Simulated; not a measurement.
Cl3Si, charge +1, singlet, geometry from GFN2-xTB (a state made from the parent by changing its charge); CCSD(T)/STO-3G.

The input:
Input:
```yaml
crystal:
  periodic: [false, false, false]
  atoms:
    - {symbol: Cl, position_ang: [1.88651495, -0.44902000, -0.02617605]}
    - {symbol: Si, position_ang: [-0.00000000, -0.00000000, -0.00000000]}
    - {symbol: Cl, position_ang: [-1.33243554, -1.40915900, -0.01136841]}
    - {symbol: Cl, position_ang: [-0.55407941, 1.85817901, 0.03754447]}
basis:
  gaussian:
    orbitals: STO-3G
total_charge: 1
magnetization: {spin_polarized: false}
correlation: {method: ccsd_t}
```

Output, abridged:

```
Functional definition: HF
380 factors; integrals over basis functions are off by at most 1.2e-5 eV
mean field evaluation 1: about -44871.9714 eV, gradient 3.1e1 eV
mean field evaluation 2: about -44871.9895 eV, gradient 3.1e1 eV
mean field evaluation 4: about -44876.5382 eV, gradient 6.8e-1 eV
mean field evaluation 8: about -44876.5409 eV, gradient 9.1e-7 eV
mean field -44876.54089934 eV, -1649.1824596390 hartree, gradient 4.2e-6 eV, S^2 0.000000; 0 other end points of the search recorded, 0 dependent functions left out
20 core orbitals not correlated
reference -44876.54089934 eV, -1649.1824596390 hartree; 12, 12 occupied and 4, 4 virtual orbitals, 380 factors
second order -1.68436592 eV of doubles, -0.00000000 eV of singles
cycle   1  -1.84115648 eV  change   -1.6e-1 eV  update   7.5e-2
cycle   2  -1.97670936 eV  change   -1.4e-1 eV  update   2.3e-2
cycle   3  -2.00248474 eV  change   -2.6e-2 eV  update   1.0e-2
cycle   4  -2.00209920 eV  change    3.9e-4 eV  update   2.3e-3
cycle   5  -2.00188244 eV  change    2.2e-4 eV  update   4.6e-4
cycle   6  -2.00192995 eV  change   -4.8e-5 eV  update   1.5e-4
cycle   7  -2.00189179 eV  change    3.8e-5 eV  update   2.5e-5
cycle   8  -2.00189397 eV  change   -2.2e-6 eV  update   6.6e-6
perturbative correction -0.11573767 eV, -0.0042532809 hartree
Total energy: -44878.65853098 eV, -1649.2602811663 hartree
```
